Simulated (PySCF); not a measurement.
Si(F)3(SiH3) (F3H3Si2), SMILES F[Si](F)(F)[SiH3]. Atoms are numbered in the order given.

```xyz
8

F      1.2917     0.7458    -1.0257
Si     0.0000     0.0000    -0.4265
F     -1.2917     0.7458    -1.0257
F      0.0000    -1.4916    -1.0257
Si     0.0000     0.0000     1.8961
H      0.0000     1.4129     2.3730
H      1.2236    -0.7065     2.3730
H     -1.2236    -0.7065     2.3730
```

Geometry: PBE0-D3(BJ)/def2-SVP.

Computed with CAM-B3LYP/def2-TZVP (PySCF).

ESP charges are fitted to the potential on shells at 1.4 to 2.0 van der Waals radii. Atomic charges (e):

| atom | ESP fit | IAO | meta-Löwdin | Löwdin | Mulliken |
|---|---|---|---|---|---|
| F1 | [?] | -0.53 | -0.49 | 0.02 | -0.30 |
| Si2 | [?] | 1.58 | 1.46 | -0.16 | 0.89 |
| F3 | [?] | -0.53 | -0.49 | 0.02 | -0.30 |
| F4 | [?] | -0.53 | -0.49 | 0.02 | -0.30 |
| Si5 | [?] | 0.29 | 0.21 | 0.16 | 0.05 |
| H6 | [?] | -0.10 | -0.06 | -0.02 | -0.01 |
| H7 | [?] | -0.10 | -0.06 | -0.02 | -0.01 |
| H8 | [?] | -0.10 | -0.06 | -0.02 | -0.01 |

Task: What belongs in the gaps? (An estimate is asked for; the answer gives what the named calculation found.)

Result: 
- F1, ESP fit: -0.26
- Si2, ESP fit: 0.78
- F3, ESP fit: -0.26
- F4, ESP fit: -0.26
- Si5, ESP fit: -0.04
- H6, ESP fit: 0.01
- H7, ESP fit: 0.01
- H8, ESP fit: 0.01

Computed Mayer and Wiberg (Löwdin basis) orders of the bonds:
```csv
bond,Mayer,Wiberg
F1–Si2,1.12,1.73
Si2–F3,1.12,1.73
Si2–F4,1.12,1.73
Si2–Si5,0.94,1.09
Si5–H6,0.95,0.96
Si5–H7,0.95,0.96
Si5–H8,0.95,0.96
```
